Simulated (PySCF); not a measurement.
GeH2O2, neutral, multiplicity 1. Atoms are numbered in the order given.

```xyz
5

Ge     0.0000     0.0000     0.4311
O      0.0000     1.3152    -0.8137
H      0.0000     2.1900    -0.3875
O      0.0000    -1.3152    -0.8137
H      0.0000    -2.1900    -0.3875
```

The structure is a stationary point at PBE-D3(BJ)/def2-TZVP. Other conformers were not sampled.

These are ωB97X/def2-TZVPD in PySCF values and carry that method's errors.

Mulliken values depend strongly on the basis, most of all with diffuse functions as here. ESP charges are fitted to the potential on shells at 1.4 to 2.0 van der Waals radii. Atomic charges (e):

| atom | IAO | Mulliken | meta-Löwdin | ESP fit |
|---|---|---|---|---|
| Ge1 | 0.80 | 0.44 | (withheld) | 0.26 |
| O2 | -0.75 | -0.52 | (withheld) | -0.48 |
| H3 | 0.35 | 0.30 | (withheld) | 0.35 |
| O4 | -0.75 | -0.52 | (withheld) | -0.48 |
| H5 | 0.35 | 0.30 | (withheld) | 0.35 |

### Question
What belongs in the gaps? (An estimate is asked for; the answer gives what the named calculation found.)

### Answer

- Ge1, meta-Löwdin: 0.76
- O2, meta-Löwdin: -0.71
- H3, meta-Löwdin: 0.33
- O4, meta-Löwdin: -0.71
- H5, meta-Löwdin: 0.33
